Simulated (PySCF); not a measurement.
Predicted microwave data (wB97X-D/def2-SVPD in PySCF (dipole) on a GFN2-xTB geometry, gas phase) for one isomer of C4H11FSi2:

* Rotational constants: A = 2797, B = 906.7, C = 784.1 MHz
* Dipole components: |μa| = 2.16 D, |μb| = 0.13 D, |μc| = 1.50 D
* Inertial defect: -93.49 u·Å²
* κ: -0.88

Question: Which candidate fits, each taken in the one conformer that was computed?
A. `[F:1][C@H:2]1[CH2:3][CH2:4][SiH2:5][CH2:6][SiH2:7]1` with F1–C2–C3–C4 57°, C2–C3–C4–Si5 67°, C3–C4–Si5–C6 -56°, C4–Si5–C6–Si7 45°
B. `[F:1][CH2:2]/[C:3](=[CH:4]\[SiH3:5])[CH2:6][SiH3:7]` with F1–C2–C3–C4 28°, C2–C3–C6–Si7 89°
C. `[CH2:1]=[CH:2][CH2:3][CH2:4][SiH2:5][SiH2:6][F:7]` with C1–C2–C3–C4 -116°, C2–C3–C4–Si5 179°, C3–C4–Si5–Si6 180°, C4–Si5–Si6–F7 -171°

Answer: B. It is FC/C(=C\[SiH3])C[SiH3], an asymmetric top, point group C1. The candidates at the same level (rigid rotor, commonest isotopes):

| SMILES | A (MHz) | B (MHz) | C (MHz) | μa (D) | μb (D) | μc (D) | Δ (u·Å²) | point group | rotor |
| --- | --- | --- | --- | --- | --- | --- | --- | --- | --- |
| FC/C(=C\[SiH3])C[SiH3] | 2797 | 906.7 | 784.1 | 2.16 | 0.13 | 1.50 | -93.49 | C1 | asymmetric top |
| F[C@H]1CC[SiH2]C[SiH2]1 | 2194 | 1637 | 1151 | 0.62 | 0.14 | 1.07 | -99.93 | C1 | asymmetric top |
| C=CCC[SiH2][SiH2]F | 6983 | 507.2 | 490.2 | 1.99 | 0.86 | 0.18 | -37.83 | C1 | near-prolate asymmetric top |

`F[C@H]1CC[SiH2]C[SiH2]1` has B 81 % too high; `C=CCC[SiH2][SiH2]F` has A 150 % too high. No structure here is proved a minimum.

Timing: 3 timed runs behind this (TDDFT wB97X-D/def2-SVPD; inputs of 18 atoms) took 63 s to 1.9 min of wall time each, on one thread of Arm Neoverse N1 or Intel Xeon Platinum 8488C. The hosts were shared with other jobs.
